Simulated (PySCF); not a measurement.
CH₁₁NSi₄. Atoms are numbered in the order given.

```xyz
17

N      3.1747    -1.2275    -0.0452
Si     2.3377     0.2917     0.2021
Si     0.1063    -0.1813     0.7334
Si    -1.5573     1.4742     0.3819
C     -2.6956     0.1748    -0.4567
Si    -1.3068    -1.0460    -0.9691
H      4.1910    -1.1988    -0.1729
H      2.7633    -1.8871    -0.7115
H      3.0409     1.0062     1.3263
H      2.2904     1.2574    -0.9673
H     -0.0797    -0.9158     2.0385
H     -2.1670     2.2234     1.5398
H     -1.0711     2.4787    -0.6318
H     -3.3066    -0.3112     0.3350
H     -3.3786     0.5334    -1.2528
H     -1.6941    -2.5037    -0.9984
H     -0.7574    -0.6789    -2.3254
```
Charge 0, spin multiplicity 1.

Geometry: PBE-D3(BJ)/def2-SVP. The structure was generated by enumeration, and PubChem lists no compound with its InChIKey, so it may never have been made. One conformer was computed; it need not be the lowest.

Level of theory: CAM-B3LYP/def2-TZVP (PySCF).

ESP charges are fitted to the potential on shells at 1.4 to 2.0 van der Waals radii. Atomic charges (e):

```tsv
atom	Mulliken	meta-Löwdin	Löwdin	IAO	ESP fit
N1	-0.62	-0.73	-0.31	-0.85	-0.94
Si2	0.30	0.55	0.07	0.68	0.45
Si3	-0.04	-0.03	0.04	-0.02	-0.07
Si4	0.19	0.41	0.18	0.52	0.24
C5	-0.47	-0.66	-0.51	-0.81	-0.50
Si6	0.18	0.40	0.17	0.51	0.34
H7	0.23	0.23	0.16	0.26	0.38
H8	0.23	0.23	0.16	0.26	0.36
H9	-0.05	-0.10	-0.04	-0.13	-0.08
H10	-0.06	-0.13	-0.04	-0.17	-0.13
H11	-0.02	-0.06	-0.02	-0.09	-0.02
H12	-0.04	-0.09	-0.04	-0.11	-0.07
H13	-0.04	-0.09	-0.03	-0.12	-0.07
H14	0.14	0.13	0.15	0.15	0.16
H15	0.13	0.13	0.13	0.15	0.15
H16	-0.04	-0.09	-0.04	-0.12	-0.11
H17	-0.04	-0.10	-0.03	-0.12	-0.09
```

Computed Mayer and Wiberg (Löwdin basis) orders of the bonds:
```json
[
 {"bond": "N1–Si2", "Mayer": "1.11", "Wiberg": "1.53"},
 {"bond": "Si2–Si3", "Mayer": "0.93", "Wiberg": "1.10"},
 {"bond": "Si3–Si4", "Mayer": "0.93", "Wiberg": "1.04"},
 {"bond": "Si4–C5", "Mayer": "0.94", "Wiberg": "1.15"},
 {"bond": "Si3–Si6", "Mayer": "0.93", "Wiberg": "1.04"},
 {"bond": "C5–Si6", "Mayer": "0.95", "Wiberg": "1.15"},
 {"bond": "N1–H7", "Mayer": "0.92", "Wiberg": "0.95"},
 {"bond": "N1–H8", "Mayer": "0.92", "Wiberg": "0.96"},
 {"bond": "Si2–H9", "Mayer": "0.95", "Wiberg": "0.93"},
 {"bond": "Si2–H10", "Mayer": "0.92", "Wiberg": "0.93"},
 {"bond": "Si3–H11", "Mayer": "0.94", "Wiberg": "0.91"},
 {"bond": "Si4–H12", "Mayer": "0.95", "Wiberg": "0.94"},
 {"bond": "Si4–H13", "Mayer": "0.95", "Wiberg": "0.93"},
 {"bond": "C5–H14", "Mayer": "0.93", "Wiberg": "0.85"},
 {"bond": "C5–H15", "Mayer": "0.94", "Wiberg": "0.88"},
 {"bond": "Si6–H16", "Mayer": "0.94", "Wiberg": "0.94"},
 {"bond": "Si6–H17", "Mayer": "0.95", "Wiberg": "0.93"}
]
```
